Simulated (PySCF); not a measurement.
Mg(Me)(SMe) (C₂H₆MgS), SMILES C[S][Mg][CH3].

Geometry optimised at B3LYP-D3(BJ)/def2-SVP. The structure was generated by enumeration; whether it is a known compound was not checked. The values are those of a single conformer.

Two levels are set side by side: PBE/def2-TZVP (PySCF) and PBE0/def2-TZVP (PySCF). Same geometry, gas phase. Differences are taken from unrounded values.

```csv
quantity,PBE0,PBE,PBE minus PBE0
orbital gap (eV),5.43,3.60,-1.83
highest occupied level (eV),-6.32,-5.16,1.16
lowest empty level (eV),-0.90,-1.56,-0.67
dipole moment (D),1.70,1.64,-0.06
mean polarisability (bohr³),74.2,78.3,4.1
```

PBE's occupied levels lie high since its potential decays too fast outside the molecule; exact exchange lowers them and widens the gap. Loosely held outer electrons make PBE densities more polarisable. Differences between two approximate levels are no errors against the true value.

Rough cost on one machine, each run with all the roots and properties that it gave: PBE0 against PBE within a factor of 2.
